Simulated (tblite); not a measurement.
C5H8O2.
Numbering: `[CH3:1]/[CH:2]=[CH:3]\[C:4](=[O:5])[O:6][CH3:7]` (hydrogens: H8, H9, H10 on C1; H11 on C2; H12 on C3; H13, H14, H15 on C7)

Computed with GFN2-xTB (tblite), gas phase: Langevin dynamics at 400 K from the optimised GFN2-xTB geometry, time step 0.5 fs, friction 0.01 fs⁻¹, 2000 steps.

Start geometry:
```
atom  x, y, z in Å
C1     -2.437    0.158    0.646
C2     -1.796    0.424   -0.666
C3     -0.500    0.321   -0.959
C4      0.568   -0.074   -0.028
O5      0.463   -0.375    1.137
O6      1.755   -0.063   -0.667
C7      2.885   -0.419    0.112
H8     -3.198   -0.614    0.531
H9     -2.941    1.059    0.996
H10    -1.707   -0.158    1.383
H11    -2.474    0.732   -1.455
H12    -0.142    0.539   -1.955
H13     3.731   -0.447   -0.572
H14     2.734   -1.396    0.578
H15     3.054    0.320    0.898
```

The statistics below take the 31 frames saved every 25 fs from 250 to 1000 fs; their kinetic temperature (all 3N coordinates) averages 435 K.

Question: How do the bond lengths spread?

Answer: 
```csv
bond,start (Å),mean (Å),standard deviation (Å),shortest (Å),longest (Å)
C1–C2,1.484,1.494,0.039,1.395,1.566
C2=C3,1.334,1.336,0.025,1.266,1.397
C3–C4,1.470,1.474,0.039,1.395,1.560
C4=O5,1.208,1.208,0.023,1.172,1.259
C4–O6,1.348,1.355,0.031,1.303,1.451
O6–C7,1.418,1.426,0.051,1.345,1.549
C1–H8,1.090,1.096,0.042,1.014,1.178
C1–H9,1.090,1.096,0.037,1.017,1.165
C1–H10,1.084,1.096,0.033,1.027,1.146
C2–H11,1.085,1.088,0.027,1.018,1.155
C3–H12,1.080,1.085,0.035,0.996,1.157
C7–H13,1.087,1.092,0.029,1.044,1.162
C7–H14,1.092,1.099,0.024,1.048,1.148
C7–H15,1.093,1.098,0.025,1.057,1.167
```

Question: Give the same statistics for bond angles, one of each kind among heavy atoms.

Answer: 
| angle | start (°) | mean (°) | standard deviation (°) | smallest (°) | largest (°) |
| --- | --- | --- | --- | --- | --- |
| C1–C2–C3 | 126.9 | 126.7 | 3.4 | 116.1 | 133.8 |
| C2–C3–C4 | 126.0 | 125.6 | 3.7 | 117.3 | 134.9 |
| C3–C4–O5 | 127.9 | 127.6 | 3.6 | 120.3 | 134.9 |
| C3–C4–O6 | 109.7 | 109.3 | 3.5 | 100.6 | 115.7 |
| O5–C4–O6 | 122.4 | 122.7 | 3.1 | 117.2 | 127.9 |
| C4–O6–C7 | 116.1 | 117.7 | 4.5 | 108.1 | 129.1 |

Question: How far does each atom move about its mean position (frames aligned on the start, all atoms weighted alike), and what rms force does it feel?

Answer: 
```tsv
atom	rms displacement (Å)	rms force (eV/Å)
C1	0.17	2.53
C2	0.11	2.23
C3	0.23	2.41
C4	0.22	2.34
O5	0.38	1.82
O6	0.21	1.89
C7	0.13	2.28
H8	0.80	1.38
H9	0.88	1.21
H10	0.87	1.23
H11	0.23	0.99
H12	0.36	1.26
H13	1.06	1.06
H14	0.97	1.01
H15	1.04	0.96
```

The displacements run from 0.11 to 1.06 Å, the largest at H13.

The run is classical and short, so these are rough statistics of one trajectory.

The cost below is that of the whole dynamics run. Hardware: an INTEL XEON PLATINUM 8581C at 2.30 GHz with one thread, no GPU, on a shared host. Cost: 6.9 s of wall time, 0.18 GiB resident at most.

Hardware used: one thread of Intel Xeon Platinum 8581C. The machine was shared with other jobs.
